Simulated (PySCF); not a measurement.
A calculated (HSE06, PySCF 2.14, cc-pVDZ-X2C, scalar relativity by spin-free X2C-1e) atom or ion has these occupied shells.

```csv
shell,electrons,orbital energy (eV),"rms radius, mean of both spins (bohr)"
1s α,1,-112596.0,0.0155
1s β,1,-112596.0,0.0155
2s α,1,-21020.9,0.0629
2s β,1,-21020.9,0.0629
2p α,3,-17682.0,0.0591
2p β,3,-17682.0,0.0591
3s α,1,-5326.1,0.160
3s β,1,-5325.9,0.160
3p α,3,-4388.0,0.165
3p β,3,-4387.8,0.165
3d α,5,-3496.7,0.152
3d β,5,-3496.5,0.152
4s α,1,-1375.0,0.346
4s β,1,-1374.8,0.346
4p α,3,-1064.9,0.372
4p β,3,-1064.8,0.372
4d α,5,-728.97,0.390
4d β,5,-728.85,0.390
4f α,7,-378.93,0.392
4f β,7,-378.70,0.392
5s α,1,-323.45,0.724
5s β,1,-322.78,0.724
5p α,3,-227.21,0.812
5p β,3,-226.28,0.812
5d α,5,-118.98,0.968
5d β,5,-117.61,0.968
6s α,1,-70.296,1.60
6s β,1,-69.085,1.60
6p α,3,-46.035,1.93
6p β,3,-45.052,1.93
5f α,2,-26.161,1.62
```

Task: Name the element and its charge.

Result: Pa³⁺ (protactinium, charge +3), in [Rn] 5f2, one real determinant.
